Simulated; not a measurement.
A set of 12 reactions (ligand exchange), with CCSD(T)/CBS values in kJ/mol:

```
                                                                                       reaction      ΔE
                                                   `C[Se]BCl` + `CCNC` → `CCN(C)BCl` + `C[SeH]`   -67.9
                                 `CSC(O)[SiH3]` + `[F][AlH][SH]` → `[F][AlH][S][SiH3]` + `CSCO`   -88.4
`[AlH2][CH]([AlH2])[GeH3]` + `[F][Al]([F])[SH]` → `[F][Al]([F])[S][AlH2]` + `[AlH2][CH2][GeH3]`  -112.9
                              `NC#C[SiH2][SiH3]` + `S[SiH2]S` → `[SiH3]S[SiH2]S` + `NC#C[SiH3]`   -62.0
                                                   `CB[TeH]` + `C[SiH2]N` → `CBN[SiH2]C` + H₂Te   -57.4
                                                 `F[SiH2][GeH3]` + H₂Te → `F[SiH2][TeH]` + GeH₄   -54.1
                          `[NH2][Al]([F])[SiH3]` + `O[SiH3]` → `[NH2][Al]([F])[O][SiH3]` + SiH₄  -150.3
                                     `[NH2][InH][OH]` + `N[SiH3]` → `[OH][InH][NH][SiH3]` + NH₃   -20.6
                                                          `BC#N` + `CC(N)O` → `BNC(C)O` + `C#N`  -105.8
                                           `NB(Cl)[O][GeH3]` + `BO` → `BOB(N)Cl` + `[OH][GeH3]`    21.8
                       `N[SiH2][SiH2][SeH]` + `[AlH2][SH]` → `N[SiH2][S][AlH2]` + `[SiH3][SeH]`   -72.6
                                      `NCN[SiH2]N` + `N[SiH](N)F` → `N[SiH2]N[SiH](N)F` + `NCN`   -10.1
```

Computed with an electronic-structure code on PBE0-D4/def2-TZVP structures; ΔE is electronic, products minus reactants. CCSD(T)/CBS adds triple-zeta CCSD(T) − MP2 to the extrapolated MP2 energy (def2 sets, frozen cores). This one scheme is used for every species. DFT in def2-TZVPP. B3LYP here is the variant with VWN-RPA as its local correlation; programs differ in this. Elements past krypton have def2 core potentials. For Ge, In, Se, Te outer-core shells are correlated without core-valence functions, which leaves a few kJ/mol of doubt a bond. Scalar relativity is left out up to krypton. Each species was taken in one conformer, which may not be the lowest. Close contacts that the SMILES don't draw, and that count in the energies: Al···F 1.99 Å in `[F][Al]([F])[S][AlH2]`.

Task: Give the mean, mean absolute and largest difference (level minus CCSD(T)/CBS, kJ/mol) for: PBE-D4, r2SCAN-D4, PBE0-D4, ωB97X-V, B2PLYP, PBE, PBE0, B3LYP, CCSD/def2-TZVPP, CCSD(T)/def2-TZVPP, HF/def2-QZVPP, MP2/def2-QZVPP, SCS-MP2/def2-QZVPP, CCSD/CBS(def2). (An estimate is asked.)

Result: the program gave:
```json
{"level": "PBE-D4", "mean": "5.8", "mean absolute": "5.9", "largest": "27.6"}
{"level": "r2SCAN-D4", "mean": "0.8", "mean absolute": "2.8", "largest": "-6.4"}
{"level": "PBE0-D4", "mean": "3.0", "mean absolute": "4.4", "largest": "17.9"}
{"level": "ωB97X-V", "mean": "0.5", "mean absolute": "3.0", "largest": "-8.8"}
{"level": "B2PLYP", "mean": "0.2", "mean absolute": "2.3", "largest": "-5.3"}
{"level": "PBE", "mean": "7.2", "mean absolute": "7.7", "largest": "28.9"}
{"level": "PBE0", "mean": "4.1", "mean absolute": "5.9", "largest": "19.0"}
{"level": "B3LYP", "mean": "2.7", "mean absolute": "4.1", "largest": "9.6"}
{"level": "CCSD/def2-TZVPP", "mean": "0.1", "mean absolute": "2.9", "largest": "-7.3"}
{"level": "CCSD(T)/def2-TZVPP", "mean": "0.2", "mean absolute": "2.4", "largest": "-5.3"}
{"level": "HF/def2-QZVPP", "mean": "-3.2", "mean absolute": "7.3", "largest": "-26.6"}
{"level": "MP2/def2-QZVPP", "mean": "-3.1", "mean absolute": "3.9", "largest": "-10.0"}
{"level": "SCS-MP2/def2-QZVPP", "mean": "-2.7", "mean absolute": "3.4", "largest": "-13.1"}
{"level": "CCSD/CBS(def2)", "mean": "-0.1", "mean absolute": "1.3", "largest": "-3.7"}
```

The largest T1 diagnostic in the set is 0.016, for `[NH2][InH][OH]` (customary mark 0.02).

CCSD(T)/CBS is a level of theory with its own doubt, and the functionals carry their triple-zeta basis error, so these figures describe this set and don't rank the functionals.

Wall times of runs on species here (3 to 15 atoms): PBE-D4/def2-TZVPP single point (47 runs), 0.3 to 20 s each on 2 to 4 threads, plus one NVIDIA H100 GPU for 2 of the runs; r2SCAN-D4/def2-TZVPP single point (47 runs), 0.6 to 16 s each on 2 to 4 threads, plus one NVIDIA H100 GPU for 2 of the runs; wB97X-V/def2-TZVPP single point (47 runs), 0.75 to 21 s each on 2 to 4 threads, plus one NVIDIA H100 GPU for 2 of the runs; PBE0-D4/def2-TZVP relaxation (47 runs), 1.3 s to 3.4 min each on 2 to 4 threads, plus one NVIDIA H100 GPU for 2 of the runs; CCSD(T)/def2-QZVPP single point (12 runs), 3 s to 4.3 min each on 2 to 4 threads, plus one NVIDIA H100 GPU for one of the runs; PBE0-D4/def2-TZVP vibrational analysis (40 runs), 1.5 s to 3.6 min each on 2 to 4 threads. They ran on various AMD EPYC, Arm Neoverse and Intel Xeon processors (where recorded). Some hosts and some GPUs were shared, and the program was a development build.
